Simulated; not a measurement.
The hassium ion Hs0.5+, 107.5 electrons, occupied as [Rn] 5f14 7s2 6d(up 4, down 1.5) (fractional occupations, a model configuration).

All-electron calculation, scalar-relativistic Kohn-Sham, PBE, spin-polarised, spherical densities, point nucleus. Program: a radial shooting solver on a logarithmic mesh with Libxc functionals.

Energy parts (Ry):
| part | energy |
|---|---|
| total | -85249.7293 |
| kinetic | 110947.5777 |
| electron-nucleus | -225569.5844 |
| Hartree | 30647.5200 |
| exchange-correlation | -1275.2425 |

Orbitals (lengths in bohr, moments of r in powers of bohr; <r^-3> diverges for s and p1/2; r(max) is where P^2 peaks):
orbital  occ.  eigenvalue (Ry)    r(max)  <r^-3>   <1/r>      <r^2>
1s up       1        -12874.49  0.005744       -   173.9  0.0001580
1s down     1        -12874.49  0.005744       -   173.9  0.0001580
2s up       1        -2575.000   0.03662       -   40.92   0.002312
2s down     1        -2574.995   0.03662       -   40.92   0.002312
2p up       3        -1971.761   0.03347   97690   29.84   0.002341
2p down     3        -1971.756   0.03347   97690   29.84   0.002341
3s up       1        -682.5480    0.1055       -   14.66    0.01500
3s down     1        -682.5464    0.1055       -   14.66    0.01500
3p up       3        -521.0021    0.1133   25310   11.65    0.01764
3p down     3        -521.0004    0.1133   25310   11.65    0.01764
3d up       5        -417.6475   0.09361    2337   10.55    0.01498
3d down     5        -417.6442   0.09361    2337   10.55    0.01498
4s up       1        -190.7312    0.2340       -   6.402    0.06728
4s down     1        -190.7273    0.2340       -   6.402    0.06728
4p up       3        -138.5063    0.2598    7223   5.268    0.08398
4p down     3        -138.5029    0.2598    7223   5.268    0.08398
4d up       5        -99.13354    0.2624   625.4   4.726    0.09056
4d down     5        -99.12945    0.2624   625.4   4.726    0.09056
4f up       7        -61.45604    0.2220   146.3   4.376    0.08289
4f down     7        -61.45214    0.2220   146.3   4.376    0.08289
5s up       1        -47.55176    0.4692       -   3.007     0.2641
5s down     1        -47.54229    0.4692       -   3.007     0.2641
5p up       3        -30.42943    0.5348    1996   2.477     0.3521
5p down     3        -30.42136    0.5348    1995   2.477     0.3521
5d up       5        -16.38047    0.5904   149.8   2.103     0.4598
5d down     5        -16.37273    0.5904   149.8   2.104     0.4595
5f up       7         -3.50543    0.6697   23.31   1.626     0.7582
5f down     7         -3.48608    0.6695   23.42   1.630     0.7516
6s up       1         -8.12387    0.9501       -   1.325      1.166
6s down     1         -8.08338    0.9487       -   1.329      1.159
6p up       3         -3.83999     1.162   352.1   1.008      1.883
6p down     3         -3.75982     1.158   357.9   1.014      1.866
6d up       4         -0.73691     1.586   12.83  0.6429      4.695
6d down   1.5         -0.63454     1.581   12.66  0.6361      4.918
7s up       1         -0.89079     2.293       -  0.4777      7.904
7s down     1         -0.80903     2.321       -  0.4657      8.317

The highest occupied level is 6d down at -8.633 eV. Summed over all electrons, <r^2> = 76.76 bohr^2, which gives a Langevin (diamagnetic) susceptibility term of -60.8 x 10^-6 cm^3/mol. Spin moment in Bohr magnetons: 2.5.

Run time: the calculation behind this took 0.4 s of wall time on one thread (processor not recorded).
